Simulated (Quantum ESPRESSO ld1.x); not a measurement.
Species: Fm2+. Configuration: [Rn] 5f12. Calculated with ld1.x of Quantum ESPRESSO 7.5: non-relativistic Kohn-Sham, LDA (Slater exchange, Perdew-Zunger correlation), spin-unpolarised, spherical densities, point nucleus; relativity is left out, which matters for an element this heavy.

Unscreened Slater integrals over Kohn-Sham orbitals (cm^-1). Empty in this configuration: 6d, 7s.

integral    value
F0(7s,7s)   53132
F0(7s,6d)   60758
G2(7s,6d)   17133
F0(7s,5f)   68391
G3(7s,5f)  2983.8
F0(7s,6p)   65083
G1(7s,6p)  5303.3
F0(7s,6s)   66032
G0(7s,6s)  3116.6
F0(6d,6d)   78668
F2(6d,6d)   41594
F4(6d,6d)   27511
F0(6d,5f)   99085
F2(6d,5f)   27743
F4(6d,5f)   13693
G1(6d,5f)   12686
G3(6d,5f)  9963.5
G5(6d,5f)  7617.2
F0(6d,6p)   91328
F2(6d,6p)   44192
G1(6d,6p)   50889
G3(6d,6p)   31547
F0(6d,6s)   94106
G2(6d,6s)   33225
F0(5f,5f)  195790
F2(5f,5f)   97155
F4(5f,5f)   63534
F6(5f,5f)   46707
F0(5f,6p)  135900
F2(5f,6p)   53140
G2(5f,6p)   28639
G4(5f,6p)   21841
F0(5f,6s)  148910
G3(5f,6s)   32043
F0(6p,6p)  115340
F2(6p,6p)   63039
F0(6p,6s)  121940
G1(6p,6s)   83768
F0(6s,6s)  130130

Derived for the open shells (J is the average intra-shell exchange parameter used in DFT+U). 5f: F4/F2 = 0.654, F6/F2 = 0.481, J = (286 F2 + 195 F4 + 250 F6)/6435 = 8058 cm^-1.

The calculation behind this took 0.68 s of wall time on one thread (processor not recorded).
